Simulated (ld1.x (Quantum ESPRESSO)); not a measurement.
# iron: TM semilocal pseudisation with PBE, scalar-relativistic reference atom.

The input file (ld1.x (Quantum ESPRESSO) 7.5):

```
&input
   title='Fe', zed=26., rel=1, dft='PBE', iswitch=3,
   config='[Ar] 3d6 4s2 4p0',
   nld=3, rlderiv=1.30, eminld=-9.0, emaxld=5.0, deld=0.04
 /
 &inputp
   pseudotype=1, tm=.true., lloc=2,
   nlcc=.false.,
   file_pseudopw='Fe.pp', file_wfcaegen='ae.wfc', file_wfcncgen='nc.wfc'
 /
3
3S  1  0   2.00   0.00  1.20  1.20  0.0
3P  2  1   6.00   0.00  0.75  0.75  0.0
3D  3  2   6.00   0.00  1.00  1.00  0.0
 &test
   configts(1)='3s2 3p6 3d6 4s2 4p0'
 /
```

Command:

```bash
ld1.x < Fe.in > Fe.out
```

Output (shortened: banner, matrices, multipoles, cross overlaps and the repeated all-electron block are left out):

```
Program LD1 v.7.5
     --------------------------- All-electron run ----------------------------

     Fe
     scalar relativistic calculation

     atomic number is 26.00
     dft =PBE   lsd =0 sic =0 latt =0  beta=0.20 tr2=1.0E-14
     Exchange-correlation= PBE
                           (   1   4   3   4   0   0   0)
     mesh =1191 r(mesh) = 101.18024 a.u. xmin = -7.00 dx = 0.01250
     1 Ry =  13.60569312 eV, c = 137.03599908

     n l     nl                  e(Ry)          e(Ha)          e(eV)
     1 0     1S 1( 2.00)      -514.4115      -257.2057     -6998.9247
     2 0     2S 1( 2.00)       -60.2488       -30.1244      -819.7264
     2 1     2P 1( 6.00)       -51.3354       -25.6677      -698.4539
     3 0     3S 1( 2.00)        -6.9102        -3.4551       -94.0175
     3 1     3P 1( 6.00)        -4.4131        -2.2065       -60.0427
     3 2     3D 1( 6.00)        -0.5516        -0.2758        -7.5048
     4 0     4S 1( 2.00)        -0.3889        -0.1945        -5.2918
     4 1     4P 1( 0.00)        -0.0974        -0.0487        -1.3253

     final scf error:  5.6E-15 reached in  30 iterations

     Etot =   -2544.902313 Ry,   -1272.451157 Ha,  -34625.159902 eV

     Ekin =    2575.339029 Ry,    1287.669514 Ha,   35039.272513 eV
     Encl =   -6085.383349 Ry,   -3042.691675 Ha,  -82795.858387 eV
     Eh   =    1076.231767 Ry,     538.115884 Ha,   14642.879154 eV
     Exc  =    -111.089760 Ry,     -55.544880 Ha,   -1511.453182 eV

     normalization and overlap integrals

     s(1S/1S) =  1.000000  <r> =   0.0585  <r2> =    0.0046  r(max) =   0.0385
     s(2S/2S) =  1.000000  <r> =   0.2669  <r2> =    0.0841  r(max) =   0.2213
     s(2P/2P) =  1.000000  <r> =   0.2355  <r2> =    0.0682  r(max) =   0.1790
     s(3S/3S) =  1.000000  <r> =   0.8106  <r2> =    0.7587  r(max) =   0.6990
     s(3P/3P) =  1.000000  <r> =   0.8577  <r2> =    0.8683  r(max) =   0.7167
     s(3D/3D) =  1.000000  <r> =   1.1409  <r2> =    1.7649  r(max) =   0.7078
     s(4S/4S) =  1.000000  <r> =   2.9886  <r2> =   10.4166  r(max) =   2.4095
     s(4P/4P) =  1.000000  <r> =   4.4716  <r2> =   24.1571  r(max) =   3.3348

     ------------------------ End of All-electron run ------------------------

     --------------------- Generating NC pseudopotential ---------------------

      Generating local pot.: lloc=2, matching radius rcloc =   1.0000

      Wfc   3S  rcut= 1.212  Using Troullier-Martins method

      Wfc   3P  rcut= 0.753  Using Troullier-Martins method

     ------------------- End of pseudopotential generation -------------------

     Computing logarithmic derivative in   1.29780
     Computing logarithmic derivative in   1.29780
     Computing the partial wave expansion
     R is outside the sphere for l=    0 j= 0.00
     R is outside the sphere for l=    1 j= 0.00
       no projector for channel:   2

     ---------------------- Testing the pseudopotential ----------------------

     Fe
     scalar relativistic calculation

     atomic number is 26.00   valence charge is 16.00
     dft =PBE   lsd =0 sic =0 latt =0  beta=0.20 tr2=1.0E-14
     mesh =1191 r(mesh) = 101.18024 xmin = -7.00 dx = 0.01250

     n l     nl             e AE (Ry)        e PS (Ry)    De AE-PS (Ry)
     1 0     3S   1( 2.00)       -6.91016       -6.91016        0.00000
     2 1     3P   1( 6.00)       -4.41305       -4.41318        0.00012
     3 2     3D   1( 6.00)       -0.55159       -0.55158       -0.00001
     2 0     4S   1( 2.00)       -0.38894       -0.43029        0.04135  !
     3 1     4P   1( 0.00)       -0.09741       -0.09775        0.00034

     eps = 2.2E-15  iter = 19

     Etot =   -2544.902313 Ry,   -1272.451157 Ha,  -34625.159902 eV
     Etotps =  -248.535553 Ry,    -124.267777 Ha,   -3381.498468 eV

     Ekin =     134.690406 Ry,      67.345203 Ha,    1832.556330 eV
     Encl =    -615.466224 Ry,    -307.733112 Ha,   -8373.844577 eV
     Ehrt =     211.864700 Ry,     105.932350 Ha,    2882.566091 eV
     Ecxc =     -25.811169 Ry,     -12.905585 Ha,    -351.178849 eV
     Epseu=      46.186735 Ry,      23.093367 Ha,     628.402536 eV

     ---------------------- End of pseudopotential test ----------------------
```

Generation and configuration tests took about 1.1 s on one core of a shared server CPU.

Transferability test of the new file with ld1.x, input:

```
&input
   title='Fe', zed=26., rel=1, dft='PBE', iswitch=2,
   config='[Ar] 3d6 4s2 4p0'
 /
 &test
   file_pseudo='Fe.pp', nconf=8,
   configts(1)='3s2 3p6 3d6 4s2 4p0',
   configts(2)='3s2 3p6 3d6 4s1 4p0',
   configts(3)='3s2 3p6 3d6 4s0 4p0',
   configts(4)='3s2 3p6 3d5 4s0 4p0',
   configts(5)='3s2 3p6 3d7 4s1 4p0',
   configts(6)='3s2 3p6 3d5 4s2 4p0',
   configts(7)='3s1 3p6 3d6 4s2 4p0',
   configts(8)='3s2 3p6 3d7 4s0 4p0'
 /
```

```bash
ld1.x < Fe.test.in > Fe.test.out
```

Pseudopotential blocks of its output, shortened (energy terms left out):

```
     ---------------------- Testing the pseudopotential ----------------------

     n l     nl             e AE (Ry)        e PS (Ry)    De AE-PS (Ry)
     1 0     3S   1( 2.00)       -6.91016       -6.91016        0.00000
     2 1     3P   1( 6.00)       -4.41305       -4.41318        0.00012
     3 2     3D   1( 6.00)       -0.55159       -0.55158       -0.00001
     2 0     4S   1( 2.00)       -0.38894       -0.43029        0.04135  !
     3 1     4P   1( 0.00)       -0.09741       -0.09775        0.00034

     eps = 8.7E-15  iter = 21

     Etot =   -2544.902313 Ry,   -1272.451157 Ha,  -34625.159902 eV
     Etotps =  -248.535554 Ry,    -124.267777 Ha,   -3381.498484 eV

     ---------------------- End of pseudopotential test ----------------------

          ---------------------- Testing the pseudopotential ----------------------

     n l     nl             e AE (Ry)        e PS (Ry)    De AE-PS (Ry)
     1 0     3S   1( 2.00)       -7.53679       -7.56784        0.03104  !
     2 1     3P   1( 6.00)       -5.04068       -5.07195        0.03127  !
     3 2     3D   1( 6.00)       -1.17273       -1.20215        0.02942  !
     2 0     4S   1( 1.00)       -0.90612       -0.97550        0.06938  !
     3 1     4P   1( 0.00)       -0.53939       -0.55168        0.01229  !

     eps = 9.5E-15  iter = 16

     Etot =   -2544.260749 Ry,   -1272.130374 Ha,  -34616.430970 eV
     Etotps =  -247.838904 Ry,    -123.919452 Ha,   -3372.020076 eV
     dEtot_ae =       0.641565 Ry
     dEtot_ps =       0.696650 Ry,   Delta E=      -0.055085 Ry

     ---------------------- End of pseudopotential test ----------------------

          ---------------------- Testing the pseudopotential ----------------------

     n l     nl             e AE (Ry)        e PS (Ry)    De AE-PS (Ry)
     1 0     3S   1( 2.00)       -8.26651       -8.33634        0.06982  !
     2 1     3P   1( 6.00)       -5.77068       -5.84047        0.06980  !
     3 2     3D   1( 6.00)       -1.89018       -1.95572        0.06554  !
     2 0     4S   1( 0.00)       -1.48462       -1.58798        0.10336  !
     3 1     4P   1( 0.00)       -1.05088       -1.07990        0.02902  !

     eps = 4.9E-15  iter = 23

     Etot =   -2543.069838 Ry,   -1271.534919 Ha,  -34600.227810 eV
     Etotps =  -246.562207 Ry,    -123.281103 Ha,   -3354.649719 eV
     dEtot_ae =       1.832475 Ry
     dEtot_ps =       1.973348 Ry,   Delta E=      -0.140873 Ry

     ---------------------- End of pseudopotential test ----------------------

          ---------------------- Testing the pseudopotential ----------------------

     n l     nl             e AE (Ry)        e PS (Ry)    De AE-PS (Ry)
     1 0     3S   1( 2.00)       -9.64074       -9.72816        0.08742  !
     2 1     3P   1( 6.00)       -7.12652       -7.21059        0.08407  !
     3 2     3D   1( 5.00)       -3.17627       -3.25489        0.07862  !
     2 0     4S   1( 0.00)       -2.30054       -2.45143        0.15090  !
     3 1     4P   1( 0.00)       -1.77381       -1.81173        0.03792  !

     eps = 7.0E-15  iter = 16

     Etot =   -2540.554477 Ry,   -1270.277238 Ha,  -34566.004573 eV
     Etotps =  -243.974228 Ry,    -121.987114 Ha,   -3319.438479 eV
     dEtot_ae =       4.347837 Ry
     dEtot_ps =       4.561326 Ry,   Delta E=      -0.213490 Ry

     ---------------------- End of pseudopotential test ----------------------

          ---------------------- Testing the pseudopotential ----------------------

     n l     nl             e AE (Ry)        e PS (Ry)    De AE-PS (Ry)
     1 0     3S   1( 2.00)       -6.57666       -6.59502        0.01836  !
     2 1     3P   1( 6.00)       -4.08978       -4.10907        0.01929  !
     3 2     3D   1( 7.00)       -0.28033       -0.29841        0.01808  !
     2 0     4S   1( 1.00)       -0.31273       -0.35303        0.04030  !
     3 1     4P   1( 0.00)       -0.06376       -0.06840        0.00465

     eps = 7.3E-15  iter = 24

     Etot =   -2544.960455 Ry,   -1272.480228 Ha,  -34625.950962 eV
     Etotps =  -248.563236 Ry,    -124.281618 Ha,   -3381.875112 eV
     dEtot_ae =      -0.058142 Ry
     dEtot_ps =      -0.027682 Ry,   Delta E=      -0.030460 Ry

     ---------------------- End of pseudopotential test ----------------------

          ---------------------- Testing the pseudopotential ----------------------

     n l     nl             e AE (Ry)        e PS (Ry)    De AE-PS (Ry)
     1 0     3S   1( 2.00)       -8.01781       -8.01313       -0.00468
     2 1     3P   1( 6.00)       -5.50615       -5.49998       -0.00616  !
     3 2     3D   1( 5.00)       -1.58249       -1.57602       -0.00647  !
     2 0     4S   1( 2.00)       -1.03275       -1.10397        0.07122  !
     3 1     4P   1( 0.00)       -0.62443       -0.62685        0.00241

     eps = 9.3E-15  iter = 31

     Etot =   -2543.858154 Ry,   -1271.929077 Ha,  -34610.953398 eV
     Etotps =  -247.493413 Ry,    -123.746706 Ha,   -3367.319421 eV
     dEtot_ae =       1.044159 Ry
     dEtot_ps =       1.042142 Ry,   Delta E=       0.002017 Ry

     ---------------------- End of pseudopotential test ----------------------

          ---------------------- Testing the pseudopotential ----------------------

     n l     nl             e AE (Ry)        e PS (Ry)    De AE-PS (Ry)
     1 0     3S   1( 1.00)       -8.11402       -8.10834       -0.00568  !
     2 1     3P   1( 6.00)       -5.59998       -5.59215       -0.00783  !
     3 2     3D   1( 6.00)       -1.65945       -1.65641       -0.00304
     2 0     4S   1( 2.00)       -1.04137       -1.11487        0.07350  !
     3 1     4P   1( 0.00)       -0.62810       -0.62984        0.00174

     eps = 8.9E-15  iter = 21

     Etot =   -2537.414403 Ry,   -1268.707201 Ha,  -34523.281691 eV
     Etotps =  -241.048595 Ry,    -120.524298 Ha,   -3279.633215 eV
     dEtot_ae =       7.487910 Ry
     dEtot_ps =       7.486959 Ry,   Delta E=       0.000951 Ry

     ---------------------- End of pseudopotential test ----------------------

          ---------------------- Testing the pseudopotential ----------------------

     n l     nl             e AE (Ry)        e PS (Ry)    De AE-PS (Ry)
     1 0     3S   1( 2.00)       -7.14181       -7.19054        0.04873  !
     2 1     3P   1( 6.00)       -4.65756       -4.70759        0.05002  !
     3 2     3D   1( 7.00)       -0.84460       -0.89155        0.04695  !
     2 0     4S   1( 0.00)       -0.79203       -0.85956        0.06753  !
     3 1     4P   1( 0.00)       -0.46057       -0.47954        0.01897  !

     eps = 3.6E-15  iter = 27

     Etot =   -2544.414572 Ry,   -1272.207286 Ha,  -34618.523850 eV
     Etotps =  -247.963684 Ry,    -123.981842 Ha,   -3373.717793 eV
     dEtot_ae =       0.487741 Ry
     dEtot_ps =       0.571870 Ry,   Delta E=      -0.084129 Ry

     ---------------------- End of pseudopotential test ----------------------
```
